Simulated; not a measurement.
The gradient vanishes at this geometry of CH9NSi2, reached from a start meant as CH9NSi2 (point group C1).

```xyz
13

C     -1.3503    -0.4010    -0.2537
N     -1.3730     1.0911    -0.2698
Si     0.0049    -1.1996     0.6433
Si     1.9169    -0.0886    -0.1836
H     -1.8626     1.4519    -1.1007
H     -1.7857     1.5894     0.5505
H     -0.3918     1.4178    -0.3451
H     -2.3721    -0.7888    -0.2291
H      0.0566    -2.6516     0.2726
H      0.1400    -1.1870     2.1630
H      3.0812     0.0776     0.7484
H      1.5087     1.3383    -0.5208
H      2.4271    -0.6496    -1.4747
```
Charge 0, spin multiplicity 1.

Is this stationary point a minimum or a saddle point for PBE/def2-TZVP, restricted? Give the evidence from the Hessian.

Minimum. Modes (cm⁻¹): 127, 139, 156, 237, 308, 371 (the lowest ones). Another start of this set ends 61.2 kcal/mol lower at this level (the intended structure, SMILES CN[SiH2][SiH3]; C1).
